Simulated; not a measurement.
The numbers below are computed, except where a source is named.
The californium ion Cf14+, 84 electrons, occupied as [Hg] 5f3 6p1 (the NIST ground configuration).

Level of theory: scalar-relativistic Kohn-Sham, PBEsol, spin-polarised, spherical densities, finite nucleus; open shells are filled with parallel spins first (spin-orbit coupling, left out, can overturn this in heavy ions); Fermi nuclear charge, rms radius 5.84 fm (estimated from 0.836 A^(1/3) + 0.57 fm) (a radial shooting solver on a logarithmic mesh with Libxc functionals).

Energy parts (hartree):
| part | energy |
|---|---|
| total | -32850.0568 |
| kinetic | 39716.5274 |
| electron-nucleus | -83346.5640 |
| Hartree | 11291.9091 |
| exchange-correlation | -511.9294 |

Orbitals (lengths in bohr, moments of r in powers of bohr; <r^-3> diverges for s and p1/2):
orbital,occ.,eigenvalue (hartree),<r^2>,<r>,<r^4>,<r^-3>
1s up,1,-4987.180,0.0002181,0.01240,1.390e-07,-
1s down,1,-4987.176,0.0002181,0.01240,1.390e-07,-
2s up,1,-963.7389,0.003229,0.05200,0.00001842,-
2s down,1,-963.7363,0.003229,0.05200,0.00001842,-
2p up,3,-783.8553,0.002992,0.04936,0.00001795,62420
2p down,3,-783.8518,0.002992,0.04936,0.00001795,62420
3s up,1,-255.4497,0.02070,0.1344,0.0006476,-
3s down,1,-255.4252,0.02070,0.1344,0.0006475,-
3p up,3,-206.2315,0.02279,0.1401,0.0008123,15530
3p down,3,-206.2056,0.02279,0.1401,0.0008122,15530
3d up,5,-167.5177,0.01909,0.1278,0.0006329,1622
3d down,5,-167.4967,0.01908,0.1278,0.0006328,1622
4s up,1,-74.48165,0.09411,0.2888,0.01263,-
4s down,1,-74.46390,0.09411,0.2888,0.01263,-
4p up,3,-58.42254,0.1117,0.3138,0.01811,4232
4p down,3,-58.40638,0.1117,0.3138,0.01810,4231
4d up,5,-43.68159,0.1208,0.3243,0.02227,408.5
4d down,5,-43.66355,0.1208,0.3242,0.02224,408.5
4f up,7,-28.60561,0.1151,0.3147,0.02297,93.90
4f down,7,-28.57997,0.1150,0.3146,0.02290,93.91
5s up,1,-24.21961,0.3819,0.5849,0.2021,-
5s down,1,-24.14235,0.3808,0.5840,0.2009,-
5p up,3,-19.01513,0.4827,0.6566,0.3264,1111
5p down,3,-18.92050,0.4808,0.6553,0.3238,1117
5d up,5,-13.87429,0.6213,0.7423,0.5567,94.09
5d down,5,-13.76328,0.6180,0.7403,0.5509,94.82
6s up,1,-10.29072,1.411,1.129,2.678,-
6s down,1,-10.14605,1.415,1.130,2.698,-
5f up,3,-8.90564,0.9099,0.8928,1.264,15.76
5f down,0,-8.77634,0.9053,0.8901,1.256,15.94
6p up,1,-8.55630,1.807,1.277,4.393,320.9
6p down,0,-8.42012,1.822,1.282,4.475,317.1

The highest occupied level is 6p up at -232.83 eV. The configuration is held as typed, so some empty levels lie below it. Spin moment in Bohr magnetons: 4.

The calculation behind this took 0.3 s on one thread (processor not recorded).
